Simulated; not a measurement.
# One elementary step

Start structure (CH6ClFSi, singlet), relaxed at PBE0-D4/def2-TZVP:

Si1  (-0.709, -0.458, -0.429)
C2  (0.167, 1.170, -0.327)
H3  (0.214, -1.582, -0.081)
H4  (-1.889, -0.535, 0.461)
Cl5  (-1.337, -0.833, -2.349)
H6  (1.127, -1.364, 1.433)
F7  (1.385, -0.904, 2.194)
H8  (0.526, 1.327, 0.694)
H9  (-0.507, 1.987, -0.593)
H10  (1.023, 1.192, -1.004)
(Å)

The step: CH₅ClSi ([CH3][SiH2][Cl]) + HF → SiH₂ClF ([F][SiH2][Cl]) + CH₄; bonds formed: Si1–F7, C2–H6; bonds broken: Si1–C2, H6–F7. Computed with an electronic-structure code (basis: def2-TZVPP and def2-QZVPP); correlated methods freeze the cores. Extrapolation: Hartree–Fock as exp(−7.88 √X), correlation as X^−2.97. Energies below are by CCSD(T) at an estimated basis limit (MP2 extrapolated from triple and quadruple zeta, plus CCSD(T) − MP2 in triple zeta).

(1) What are the electronic barrier and the energy of the step, from the start structure to the end structure? (An estimate is asked for; the value comes from the calculation.)

The T1 diagnostic stays at or below 0.011.

Results:

(1) Computed: Barrier 156.7 kJ/mol; step energy -133.1 kJ/mol (downhill); reverse barrier, their difference, 289.8 kJ/mol. Barrier and step energy count from the start structure, the reverse barrier from the end structure.

The saddle point: One imaginary mode of 882i cm⁻¹.
```csv
pair,start (Å),saddle (Å),end (Å)
Si1–F7,3.39,1.90,1.59
C2–H6,3.23,1.29,1.09
Si1–C2,1.85,2.09,4.48
H6–F7,0.93,1.25,2.75
```

Zero-point energy (harmonic, PBE0-D4): ZPE is 174.5 kJ/mol at the start and 170.2 kJ/mol at the saddle, so the barrier goes from 156.7 to 152.4 kJ/mol.

Labels in which every atom is bracketed show which atoms are joined, not bond orders.

For scale, one of the runs: CCSD(T)/def2-TZVPP, 230 basis functions, launched by `dft run in.yaml --threads 4 --pin off --events-out ev --progress --plain --max-ram 9574MiB`. Hardware: 4 CPU threads of an AMD EPYC, shared host. Wall time 2.3 min; peak host memory 3.8 GiB.
